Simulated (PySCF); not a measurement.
The aim was a calculation of CH₄AlO (SMILES [CH3][Al][OH]), doublet, at a GFN2-xTB geometry (such geometries of metal compounds can be far from the true shape) (the spin is typed, not shown lowest) with PBE0/6-31G*, TDA run with PySCF.

PySCF was given this input:
```python
from pyscf import gto, scf, dft, tdscf

mol = gto.M(
    atom='''
Al    0.48150362   -0.04123617    0.11228570
C    -0.41396869    1.35111938   -1.08441673
H    -1.16893615    1.93268200   -0.54942268
H    -0.90561057    0.89905323   -1.94943306
H     0.33463285    2.05228361   -1.46144462
O    -0.17921266   -1.30462951    0.94920386
H    -0.60211966   -2.01762885    1.41345568
''',
    basis='6-31g*',
    spin=1,
    verbose=4,
)

mf = dft.UKS(mol)
mf.xc = 'pbe0'
mf.kernel()
td = mf.TDA()
td.nstate = 5
td.kernel()
td.analyze()
```

It wrote (shortened):

```
PySCF version 2.14.0

[INPUT] verbose = 4
[INPUT] num. atoms = 7
[INPUT] num. electrons = 31
[INPUT] charge = 0
[INPUT] spin (= nelec alpha-beta = 2S) = 1
[INPUT] symmetry False subgroup None
[INPUT] Mole.unit = angstrom
[INPUT] Symbol           X                Y                Z      unit          X                Y                Z       unit  Magmom
[...]
nuclear repulsion = 89.9864417522171
number of shells = 28
number of NR pGTOs = 121
number of NR cGTOs = 54
basis = 6-31g*
ecp = {}

******** <class 'pyscf.dft.uks.UKS'> ********
method = UKS
initial guess = minao
damping factor = 0
level_shift factor = 0
DIIS = <class 'pyscf.scf.diis.CDIIS'>
diis_start_cycle = 1
diis_space = 8
diis_damp = 0
SCF conv_tol = 1e-09
SCF conv_tol_grad = None
SCF max_cycles = 50
direct_scf = True
direct_scf_tol = 1e-13
number electrons alpha = 16  beta = 15
XC library pyscf.dft.libxc version 7.1.2
    S. Lehtola, C. Steigemann, M. J. T. Oliveira, and M. A. L. Marques,  SoftwareX 7, 1–5 (2018)
XC functionals = pbe0
    C. Adamo and V. Barone,  J. Chem. Phys. 110, 6158 (1999)
    M. Ernzerhof and G. E. Scuseria,  J. Chem. Phys. 110, 5029 (1999)
radial grids:
    Treutler-Ahlrichs [JCP 102, 346 (1995); DOI:10.1063/1.469408] (M4) radial grids

becke partition: Becke, JCP 88, 2547 (1988); DOI:10.1063/1.454033
pruning grids: <function nwchem_prune>
grids dens level: 3
symmetrized grids: False
atomic radii adjust function: <function treutler_atomic_radii_adjust>
small_rho_cutoff = 0
Set gradient conv threshold to 3.16228e-05
tot grids = 86616
init E= -357.885535127478

cycle= 1 E= -357.75134868913  delta_E= 0.134  |g|= 0.589  |ddm|= 1.63
cycle= 2 E= -357.369611524067  delta_E= 0.382  |g|=  1.1  |ddm|= 1.14
cycle= 3 E= -357.890033925347  delta_E= -0.52  |g|= 0.121  |ddm|= 0.805
cycle= 4 E= -357.896457681628  delta_E= -0.00642  |g|= 0.0561  |ddm|= 0.153
cycle= 5 E= -357.89820025248  delta_E= -0.00174  |g|= 0.00665  |ddm|= 0.0587
cycle= 6 E= -357.898236954833  delta_E= -3.67e-05  |g|= 0.00148  |ddm|= 0.0115
cycle= 7 E= -357.898241001086  delta_E= -4.05e-06  |g|= 0.000451  |ddm|= 0.00598
cycle= 8 E= -357.898241349376  delta_E= -3.48e-07  |g|= 0.000128  |ddm|= 0.00161
cycle= 9 E= -357.898241375371  delta_E= -2.6e-08  |g|= 3.96e-05  |ddm|= 0.000392
cycle= 10 E= -357.898241377822  delta_E= -2.45e-09  |g|= 7.36e-06  |ddm|= 0.000113
cycle= 11 E= -357.898241377928  delta_E= -1.07e-10  |g|= 2.64e-06  |ddm|= 2.29e-05
Extra cycle  E= -357.898241377931  delta_E= -3.18e-12  |g|= 2.65e-06  |ddm|= 6.5e-06
converged SCF energy = -357.898241377931  <S^2> = 0.75328712  2S+1 = 2.0032844
<class 'pyscf.tdscf.uks.TDA'> does not have attributes  nstate

******** <class 'pyscf.tdscf.uks.TDA'> for <class 'pyscf.dft.uks.UKS'> ********
nstates = 3
deg_eia_thresh = 1.000e-03
wfnsym = None
conv_tol = 1e-05
eigh lindep = 1e-12
eigh level_shift = 0
eigh max_cycle = 100

Excitation energies (eV)
[2.68148645 4.40471365 5.12005763]

** Excitation energies and oscillator strengths **
Excited State   1:      2.68149 eV    462.37 nm  f=0.0596
      16a ->   17a      0.99123
Excited State   2:      4.40471 eV    281.48 nm  f=0.0407
      16a ->   18a     -0.96879
      15b ->   16b      0.21528
Excited State   3:      5.12006 eV    242.15 nm  f=0.0406
      16a ->   18a     -0.17911
      16a ->   19a      0.73978
      15b ->   16b     -0.62566

** Transition electric dipole moments (AU) **
state          X           Y           Z        Dip. S.      Osc.
  1        -0.1279      0.5662      0.7548      0.9068      0.0596
  2        -0.4119     -0.3949      0.2260      0.3767      0.0407
  3        -0.3075     -0.4062      0.2531      0.3236      0.0406

** Transition velocity dipole moments (imaginary part, AU) **
state          X           Y           Z        Dip. S.      Osc.
  1        -0.0023      0.0102      0.0136      0.0003      0.0020
  2        -0.0912     -0.0466      0.0194      0.0109      0.0448
  3        -0.0427     -0.0457      0.0271      0.0046      0.0165

** Transition magnetic dipole moments (imaginary part, AU) **
state          X           Y           Z
  1         0.2924      0.6359     -0.4274
  2        -0.0974      0.4325      0.5769
  3        -0.0770      0.3426      0.4563
```

**Question.** What went wrong, and how is it mended?

**Answer.** td.nstate is no attribute, so the default of three states ran. The run ends without an error and gives excitation energies of 2.68, 4.40, 5.12 eV, where the correct input gives 2.68, 4.40, 5.12, 5.70, 5.88 eV. Mend: td.nstates.
```diff
 td = mf.TDA()
-td.nstate = 5
+td.nstates = 5
 td.kernel()
```
